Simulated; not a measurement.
Born–Oppenheimer molecular dynamics of CH₅AlF₂O (10 atoms, charge 0, multiplicity 1). It starts at the highest image of a converged band. Of that band: The profile has 3 maxima (images 1, 3, 6) with wells between them (images 2, 5): this band takes more than one step, which may be the mechanism or a detour left from its start path. A vibrational analysis at the climbing image gives one clearly imaginary mode, 966i cm⁻¹: a first-order saddle point.

All numbers below come from an electronic-structure code, RKS PBE-D4/def2-SVP.

```json
{"ensemble": "NVE (velocity Verlet)", "time step": "0.5 fs", "steps asked": "200", "starting velocities drawn for": "100 K", "seed": "11488"}
```

Frames 0.5 fs apart, positions in Å, forces in eV/Å.

Velocities at 60.0 fs (Å/ps):

```
Al -4.83 -2.55 2.75
O 1.60 -4.05 0.56
C -0.80 -9.29 -2.12
F -0.15 5.40 -3.09
F 5.48 3.35 0.51
H 21.47 34.50 -3.13
H 1.21 36.49 14.29
H 1.28 1.18 -12.93
H -12.11 12.35 -10.81
H 0.98 -6.09 3.87
```

```xyz
10
Properties=species:S:1:pos:R:3:forces:R:3 time_fs=60.0 energy_less_start_eV=-0.301 T=391
Al -0.054 1.069 0.844 1.00 -0.72 -0.16
O 0.420 -0.462 0.183 -0.88 -0.08 0.00
C -0.443 -1.425 -0.452 0.34 0.14 -0.25
F -1.180 2.055 0.154 -0.50 0.24 -0.22
F 0.770 1.655 2.166 -0.05 -0.05 0.03
H 2.169 2.291 -0.828 0.01 -0.14 -0.03
H 1.877 2.925 -0.510 -0.08 0.07 0.07
H -1.199 -0.936 -1.126 0.14 -0.13 0.23
H 0.152 -2.128 -1.118 -0.21 0.49 0.58
H -0.998 -2.048 0.303 0.24 0.19 -0.25
10
Properties=species:S:1:pos:R:3:forces:R:3 time_fs=60.5 energy_less_start_eV=-0.295 T=386
Al -0.057 1.067 0.845 1.02 -0.69 -0.15
O 0.421 -0.464 0.184 -0.91 -0.09 -0.01
C -0.443 -1.430 -0.453 0.18 0.41 -0.21
F -1.180 2.058 0.152 -0.45 0.20 -0.19
F 0.773 1.657 2.166 -0.10 -0.08 -0.03
H 2.179 2.308 -0.829 -0.10 0.10 0.09
H 1.877 2.943 -0.503 0.03 -0.17 -0.05
H -1.198 -0.936 -1.132 0.18 -0.19 0.34
H 0.145 -2.121 -1.123 -0.07 0.33 0.50
H -0.997 -2.051 0.305 0.24 0.19 -0.29
10
Properties=species:S:1:pos:R:3:forces:R:3 time_fs=61.0 energy_less_start_eV=-0.285 T=376
Al -0.059 1.066 0.847 1.03 -0.66 -0.15
O 0.421 -0.466 0.184 -0.95 -0.10 -0.02
C -0.444 -1.434 -0.455 0.02 0.71 -0.13
F -1.180 2.061 0.150 -0.41 0.15 -0.16
F 0.775 1.659 2.166 -0.14 -0.11 -0.09
H 2.190 2.326 -0.831 -0.20 0.30 0.19
H 1.878 2.961 -0.496 0.13 -0.37 -0.16
H -1.197 -0.936 -1.137 0.21 -0.23 0.43
H 0.139 -2.114 -1.127 0.08 0.14 0.38
H -0.995 -2.053 0.306 0.23 0.17 -0.30
10
Properties=species:S:1:pos:R:3:forces:R:3 time_fs=61.5 energy_less_start_eV=-0.272 T=363
Al -0.061 1.064 0.848 1.03 -0.62 -0.14
O 0.422 -0.468 0.184 -0.98 -0.10 -0.02
C -0.444 -1.439 -0.456 -0.11 1.00 -0.04
F -1.180 2.063 0.149 -0.36 0.10 -0.12
F 0.778 1.660 2.167 -0.19 -0.14 -0.15
H 2.200 2.344 -0.832 -0.28 0.45 0.28
H 1.879 2.978 -0.489 0.21 -0.52 -0.24
H -1.195 -0.936 -1.142 0.22 -0.26 0.49
H 0.133 -2.106 -1.129 0.25 -0.06 0.24
H -0.994 -2.055 0.306 0.20 0.14 -0.30
10
Properties=species:S:1:pos:R:3:forces:R:3 time_fs=62.0 energy_less_start_eV=-0.258 T=350
Al -0.063 1.063 0.849 1.04 -0.58 -0.14
O 0.422 -0.470 0.184 -1.00 -0.09 -0.02
C -0.444 -1.443 -0.457 -0.22 1.29 0.08
F -1.180 2.066 0.147 -0.30 0.05 -0.09
F 0.781 1.662 2.167 -0.23 -0.17 -0.21
H 2.209 2.363 -0.832 -0.33 0.52 0.32
H 1.880 2.994 -0.483 0.26 -0.59 -0.29
H -1.193 -0.938 -1.145 0.20 -0.27 0.53
H 0.127 -2.098 -1.131 0.43 -0.26 0.09
H -0.991 -2.057 0.305 0.17 0.10 -0.29
10
Properties=species:S:1:pos:R:3:forces:R:3 time_fs=62.5 energy_less_start_eV=-0.244 T=336
Al -0.065 1.061 0.851 1.04 -0.53 -0.14
O 0.422 -0.472 0.185 -1.02 -0.08 -0.01
C -0.445 -1.447 -0.458 -0.29 1.55 0.19
F -1.181 2.069 0.146 -0.25 0.00 -0.05
F 0.783 1.664 2.167 -0.27 -0.20 -0.26
H 2.218 2.383 -0.831 -0.34 0.52 0.33
H 1.882 3.009 -0.478 0.27 -0.59 -0.30
H -1.190 -0.940 -1.147 0.16 -0.26 0.54
H 0.122 -2.091 -1.133 0.59 -0.45 -0.05
H -0.988 -2.058 0.304 0.12 0.04 -0.25
10
Properties=species:S:1:pos:R:3:forces:R:3 time_fs=63.0 energy_less_start_eV=-0.232 T=325
Al -0.067 1.060 0.852 1.03 -0.48 -0.14
O 0.422 -0.474 0.185 -1.04 -0.06 -0.01
C -0.445 -1.450 -0.459 -0.31 1.76 0.29
F -1.181 2.072 0.144 -0.20 -0.06 -0.01
F 0.786 1.665 2.167 -0.31 -0.23 -0.31
H 2.226 2.405 -0.830 -0.30 0.45 0.30
H 1.885 3.022 -0.473 0.24 -0.52 -0.26
H -1.187 -0.942 -1.147 0.10 -0.24 0.53
H 0.119 -2.085 -1.135 0.72 -0.61 -0.18
H -0.985 -2.060 0.302 0.07 -0.02 -0.20
10
Properties=species:S:1:pos:R:3:forces:R:3 time_fs=63.5 energy_less_start_eV=-0.224 T=317
Al -0.069 1.058 0.853 1.03 -0.43 -0.15
O 0.422 -0.477 0.185 -1.06 -0.04 0.01
C -0.446 -1.454 -0.460 -0.26 1.90 0.36
F -1.181 2.074 0.142 -0.14 -0.11 0.03
F 0.788 1.667 2.167 -0.35 -0.26 -0.36
H 2.233 2.428 -0.828 -0.23 0.31 0.22
H 1.888 3.033 -0.469 0.17 -0.38 -0.19
H -1.183 -0.945 -1.147 0.02 -0.19 0.48
H 0.118 -2.080 -1.137 0.81 -0.72 -0.26
H -0.982 -2.061 0.300 0.02 -0.09 -0.14
10
Properties=species:S:1:pos:R:3:forces:R:3 time_fs=64.0 energy_less_start_eV=-0.217 T=310
Al -0.071 1.056 0.854 1.02 -0.37 -0.16
O 0.422 -0.479 0.186 -1.07 -0.02 0.02
C -0.446 -1.457 -0.461 -0.14 1.96 0.39
F -1.182 2.077 0.141 -0.08 -0.17 0.07
F 0.791 1.668 2.167 -0.38 -0.28 -0.41
H 2.239 2.451 -0.825 -0.13 0.13 0.11
H 1.891 3.044 -0.465 0.06 -0.19 -0.08
H -1.180 -0.949 -1.145 -0.08 -0.14 0.42
H 0.118 -2.077 -1.140 0.84 -0.76 -0.29
H -0.979 -2.062 0.297 -0.04 -0.16 -0.07
10
Properties=species:S:1:pos:R:3:forces:R:3 time_fs=64.5 energy_less_start_eV=-0.212 T=305
Al -0.072 1.055 0.856 1.00 -0.31 -0.16
O 0.421 -0.481 0.186 -1.08 0.01 0.03
C -0.447 -1.459 -0.462 0.04 1.94 0.37
F -1.182 2.080 0.139 -0.02 -0.23 0.11
F 0.793 1.670 2.167 -0.42 -0.31 -0.46
H 2.245 2.475 -0.823 0.00 -0.09 -0.02
H 1.895 3.054 -0.462 -0.06 0.03 0.06
H -1.177 -0.953 -1.142 -0.18 -0.07 0.33
H 0.120 -2.076 -1.144 0.81 -0.75 -0.25
H -0.976 -2.064 0.295 -0.09 -0.22 -0.01
10
Properties=species:S:1:pos:R:3:forces:R:3 time_fs=65.0 energy_less_start_eV=-0.207 T=300
Al -0.074 1.053 0.857 0.99 -0.25 -0.17
O 0.420 -0.483 0.186 -1.10 0.04 0.05
C -0.447 -1.461 -0.463 0.28 1.84 0.32
F -1.183 2.083 0.138 0.03 -0.29 0.15
F 0.796 1.671 2.167 -0.45 -0.33 -0.50
H 2.251 2.498 -0.820 0.14 -0.30 -0.16
H 1.899 3.065 -0.458 -0.20 0.24 0.19
H -1.174 -0.957 -1.139 -0.29 0.00 0.23
H 0.125 -2.077 -1.148 0.72 -0.67 -0.16
H -0.973 -2.067 0.292 -0.13 -0.28 0.05
10
Properties=species:S:1:pos:R:3:forces:R:3 time_fs=65.5 energy_less_start_eV=-0.202 T=296
Al -0.075 1.051 0.858 0.97 -0.18 -0.18
O 0.420 -0.485 0.186 -1.11 0.07 0.07
C -0.448 -1.463 -0.464 0.55 1.67 0.24
F -1.183 2.085 0.136 0.09 -0.35 0.19
F 0.798 1.673 2.167 -0.48 -0.36 -0.54
H 2.258 2.521 -0.818 0.25 -0.47 -0.28
H 1.902 3.076 -0.454 -0.31 0.41 0.31
H -1.172 -0.961 -1.135 -0.40 0.08 0.12
H 0.131 -2.079 -1.153 0.59 -0.55 -0.03
H -0.970 -2.070 0.289 -0.16 -0.32 0.10
```

Of the whole run (100 fs, mean temperature of the second half 325 K): The conserved energy stayed within 0.068 meV per atom of its start (net change 0.02 meV per atom), so the integration is sound. The system heated up, since it started high on the potential surface and ran downhill. A run of 0.1 ps of so small a system gives no equilibrium averages. The orbitals stay closed-shell, which can raise the energy where a bond breaks towards radicals; this wasn't checked here.

Run time: 5.4 min on 2 threads of Arm Neoverse V1, with other jobs on the host, peak memory 0.13 GiB.
